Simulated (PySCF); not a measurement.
The aim was a calculation of ClFZn, singlet, geometry from GFN2-xTB (such geometries of metal compounds can be far from the true shape) with PBE0/6-31G, IEF-PCM(water) (PySCF).

Here is a job for PySCF.
```python
from pyscf import gto, scf, dft, solvent

mol = gto.M(
    atom='''
Zn    0.454175   -0.296905    0.129084
F     1.282437    0.285488   -1.263989
Cl   -1.480423    0.372809    0.441376
''',
    basis='6-31g',
    charge=0,
    spin=0,
    verbose=3,
)

mf = dft.RKS(mol)
mf.xc = 'pbe0'
mf = mf.PCM()
mf.with_solvent.method = 'IEFPCM-SMD'
mf.with_solvent.eps = 78.3553
mf.kernel()
```

The log (banner, timings and long lists left out):

```
WARN: PCM is an experimental feature. It is still in testing.
Features and APIs may be changed in the future.

Traceback (most recent call last):
  File "input.py", line 20, in <module>
  File "<string>", line 2, in kernel
  File "site-packages/pyscf/scf/hf.py", line 2099, in scf
  File "site-packages/pyscf/scf/hf.py", line 132, in kernel
  File "site-packages/pyscf/solvent/_attach_solvent.py", line 88, in get_veff
  File "site-packages/pyscf/solvent/ddcosmo.py", line 764, in kernel
  File "site-packages/pyscf/solvent/pcm.py", line 470, in _get_vind
  File "site-packages/pyscf/solvent/pcm.py", line 445, in build
RuntimeError: Unknown implicit solvent model: IEFPCM-SMD
```

**Question.** Find the mistake and give the fix.

**Answer.** The model's name is misspelt. The run stops with an error: `RuntimeError: Unknown implicit solvent model: IEFPCM-SMD`. Mend: 'IEF-PCM'.
```diff
 mf = mf.PCM()
-mf.with_solvent.method = 'IEFPCM-SMD'
+mf.with_solvent.method = 'IEF-PCM'
 mf.with_solvent.eps = 78.3553
```
The mended run converges to -2338.67047 Eh.
